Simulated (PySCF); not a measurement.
In(H)(OH)2(NH3) (H₆InNO₂), SMILES N.[OH][InH][OH] (of its parts, which are bonded in the computed structure), neutral, multiplicity 1.

Coordinates come from a B3LYP-D3(BJ)/def2-SVP optimisation. The structure was generated by enumeration; whether it is a known compound was not checked. The def2 effective core potentials stand for the cores of In; spin–orbit coupling is left out. The values are those of a single conformer.

All values below come from PySCF with TDDFT-PBE0/def2-SVPD.

Vertical excitations. Isolated molecule, no solvent.

```
state  energy (eV)  λ (nm)      f                                                             main pairs
-----  -----------  ------  -----  ---------------------------------------------------------------------
S1            5.73     216  0.036                                                         HOMO→LUMO 76 %
S2            5.80     214  0.058                                                       HOMO−1→LUMO 78 %
S3            6.37     195  0.041                 HOMO→LUMO+1 49 %, HOMO−2→LUMO 29 %, HOMO−1→LUMO+1 11 %
S4            6.46     192  0.048  HOMO→LUMO+1 37 %, HOMO−1→LUMO+1 28 %, HOMO−2→LUMO 21 %, HOMO→LUMO 6 %
S5            6.70     185  0.049                                   HOMO−1→LUMO+1 49 %, HOMO−2→LUMO 38 %
S6            6.75     184  0.053                 HOMO−3→LUMO 54 %, HOMO−1→LUMO+2 18 %, HOMO→LUMO+2 11 %
S7            6.92     179  0.011                                   HOMO→LUMO+2 54 %, HOMO−2→LUMO+1 36 %
S8            7.05     176  0.012                                   HOMO−1→LUMO+2 67 %, HOMO−3→LUMO 17 %
S9            7.14     174  0.061                 HOMO−2→LUMO+1 45 %, HOMO→LUMO+2 25 %, HOMO−3→LUMO 12 %
S10           7.23     172  0.027                                                     HOMO−3→LUMO+1 81 %
T1            5.25     236      0                                                         HOMO→LUMO 73 %
T2            5.33     232      0                                                       HOMO−1→LUMO 75 %
T3            5.73     216      0                                                       HOMO−2→LUMO 70 %
T4            5.94     209      0                                                       HOMO−3→LUMO 69 %
```
Triplets are in the Tamm–Dancoff approximation, which puts them higher than full response would, so one can lie above its singlet here.
